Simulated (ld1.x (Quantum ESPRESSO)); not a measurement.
molybdenum (Mo): TM pseudisation with PBE, scalar-relativistic reference atom.

ld1.x (Quantum ESPRESSO) 7.5 was run on this input:

```
&input
   title='Mo', zed=42., rel=1, dft='PBE', iswitch=3,
   config='[Kr] 4d5 5s0.5 5p0.5',
   nld=3, rlderiv=3.20, eminld=-2.0, emaxld=5.0, deld=0.02
 /
 &inputp
   pseudotype=2, tm=.true., lloc=0,
   nlcc=.true.,
   file_pseudopw='Mo.UPF', file_wfcaegen='ae.wfc', file_wfcncgen='nc.wfc', file_beta='beta', file_chi='chi'
 /
3
5P  2  1   0.50   0.00  2.95  2.95  0.0
4D  3  2   5.00   0.00  2.35  2.35  0.0
5S  1  0   0.50   0.00  1.25  1.25  0.0
 &test
   configts(1)='4d5 5s0.5 5p0.5'
 /
```

Command:

```bash
ld1.x < Mo.in > Mo.out
```

Resulting log (shortened: banner, matrices, multipoles, cross overlaps and the repeated all-electron block are left out):

```
[... start of the log left out ...]
     Computing logarithmic derivative in   3.21748
     Message from routine run_pseudo:
     Warning: convergence not achieved
     Computing logarithmic derivative in   3.21748
     Computing the partial wave expansion
       no projector for channel:   0
     R is outside the sphere for l=    1 j= 0.00
     R is outside the sphere for l=    2 j= 0.00

     ---------------------- Testing the pseudopotential ----------------------

     Mo
     scalar relativistic calculation

     atomic number is 42.00   valence charge is  6.00
     dft =PBE   lsd =0 sic =0 latt =0  beta=0.20 tr2=1.0E-14
     mesh =1229 r(mesh) = 100.71859 xmin = -7.00 dx = 0.01250

     n l     nl             e AE (Ry)        e PS (Ry)    De AE-PS (Ry)
     3 2     4D   1( 5.00)       -0.32491       -0.47066        0.14575  !
     1 0     5S   1( 0.50)       -0.33538       -0.33538        0.00000
     2 1     5P   1( 0.50)       -0.10439       -0.02610       -0.07829  !

     eps = 1.1E-06  iter =201

     Etot =   -8097.130331 Ry,   -4048.565166 Ha, -110167.070464 eV
     Etotps =   -23.344973 Ry,     -11.672486 Ha,    -317.624532 eV

     Ekin =      17.582536 Ry,       8.791268 Ha,     239.222585 eV
     Encl =     -21.937021 Ry,     -10.968510 Ha,    -298.468369 eV
     Ehrt =      11.940335 Ry,       5.970167 Ha,     162.456533 eV
     Ecxc =     -14.604590 Ry,      -7.302295 Ha,    -198.705570 eV
     (Ecc =      -9.306601 Ry,      -4.653300 Ha,    -126.622756 eV)
     Epseu=     -16.326233 Ry,      -8.163116 Ha,    -222.129710 eV

     ---------------------- End of pseudopotential test ----------------------
```

The run took about 1.1 s on one core of a shared server CPU.
